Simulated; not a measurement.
Reading a saddle point

A first-order saddle point of CH₁₀OSi₂, closed shell, PBE0-D4/def2-TZVP, with one imaginary mode of 1248i cm⁻¹:

```csv
atom,x (Å),y (Å),z (Å)
Si1,-1.0734,0.3309,0.6938
C2,-0.4178,-1.7184,0.5852
H3,-1.5725,1.0833,-0.4918
H4,-2.3556,-0.3138,1.1452
H5,-0.7043,1.1174,1.8956
H6,0.3558,-0.6963,0.1918
O7,0.7348,0.4739,0.0260
Si8,1.4274,1.3193,-1.2070
H9,-1.2160,-2.1037,-0.0468
H10,-0.6146,-1.9488,1.6312
H11,0.5004,-2.2643,0.3151
H12,2.7546,0.7194,-1.5007
H13,0.5847,1.2614,-2.4324
H14,1.5965,2.7397,-0.8051
```

Program: an electronic-structure code. Basis: def2-TZVPP and def2-QZVPP. Cores are frozen in the correlated methods. Extrapolation: Hartree–Fock as exp(−7.88 √X), correlation as X^−2.97.

**Question.** Which contacts change along the imaginary mode, and what lies on either side? (Judge from chemistry; the calculation decides.)

**Answer.** Computed: The step is CH₆Si ([CH3][SiH3]) + SiH₄O ([OH][SiH3]) → Si₂H₆O ([SiH3][O][SiH3]) + CH₄, with the molecules in contact on both sides. Shortening one way: Si1–O7, C2–H6; lengthening the same way: Si1–C2, H6–O7.
| pair | one side (Å) | saddle (Å) | other side (Å) |
| --- | --- | --- | --- |
| Si1–O7 | 3.33 | 1.93 | 1.63 |
| C2–H6 | 3.89 | 1.34 | 1.09 |
| Si1–C2 | 1.87 | 2.15 | 4.27 |
| H6–O7 | 0.96 | 1.24 | 2.68 |

**Question.** Which side is lower, and how far does the saddle lie above each? (An estimate is asked for; the value comes from the calculation.)

**Answer.** By the calculation: The side with Si1–O7, C2–H6 short is lower by 25.16 kcal/mol; the saddle lies 72.96 kcal/mol above it and 47.80 kcal/mol above the other (CCSD(T) at an estimated basis limit (MP2 extrapolated from triple and quadruple zeta, plus CCSD(T) − MP2 in triple zeta); electronic energies).

T1 diagnostic: at most 0.012.

Labels in which every atom is bracketed show which atoms are joined, not bond orders.

For scale, one of the runs: CCSD(T)/def2-TZVPP, 286 basis functions, launched by `dft run in.yaml --threads 8 --pin off --events-out ev --progress --plain --max-ram 19148MiB`. The run took 120 s on 8 CPU threads of an Arm Neoverse V1 (shared host), with 8.3 GiB of host memory at its peak.
